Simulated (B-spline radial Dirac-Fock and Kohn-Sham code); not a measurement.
Atomic SCF run for Np

ΔSCF core binding energies without Breit or QED terms, calculated with a radial finite-basis atomic code. Keys: rel is the Hamiltonian (dirac, or spin-free x2c and nr, where L3 and M5 stand for the whole 2p and 3d shells), method is hf or an exchange,correlation pair (spin-unpolarised, also for the hole states), nuc the nuclear model, radius_factor scales its radius, rmax is the box in bohr, h the logarithmic mesh step, order the B-spline order, points the quadrature points per cell, c_factor scales the speed of light, and damp, ndamp, maxit and tol steer the iteration. The run stops when the commutator error falls below 10·tol·max(1, Z/10), or the numerical noise floor, and the energy has settled to about 1e-8 Ha; the virial ratio is −V/T.

Input (task.json):

```json
{"items": [{"Z": 93, "q": 0, "cfg": [[1, 0, 2], [2, 0, 2], [2, 1, 6], [3, 0, 2], [3, 1, 6], [3, 2, 10], [4, 0, 2], [4, 1, 6], [4, 2, 10], [4, 3, 14], [5, 0, 2], [5, 1, 6], [5, 2, 10], [5, 3, 4], [6, 0, 2], [6, 1, 6], [6, 2, 1], [7, 0, 2]], "A": 237, "rrms": 5.7436, "do": "settings", "holes": ["K", "L3", "M5"],
  "settings": [{"rel": "dirac", "method": "hf", "nuc": "fermi", "radius_factor": 1.0, "rmax": 45.0, "h": 0.3, "order": 8, "points": 10, "c_factor": 2.0, "maxit": 60, "damp": 0.5, "ndamp": 3, "tol": 1e-08}]}]}
```

Command: `python xray2_run.py task.json out`

Ground-state iterations:

```
iter   energy (Ha)        error
   1   -26832.13713884  4.15e+00
   2   -26837.91406090  4.54e-01
   3   -26843.96536688  1.34e-01
   4   -26844.37319648  4.43e-02
   5   -26844.43893936  1.10e-02
   6   -26844.44678650  5.92e-03
   7   -26844.44797271  2.64e-03
   8   -26844.44829519  1.04e-03
   9   -26844.44836915  1.63e-04
  10   -26844.44837168  2.93e-05
  11   -26844.44837177  5.01e-06
  12   -26844.44837177  8.32e-07
```

The ground state converged in 12 iterations, with total energy -26844.44837 Ha, virial ratio 1.96122 and highest orbital energy -4.75 eV. ΔSCF binding energies: K (1s) 106573.3 eV, L3 (2p3/2) 17545.7 eV, M5 (3d5/2) 3762.2 eV.
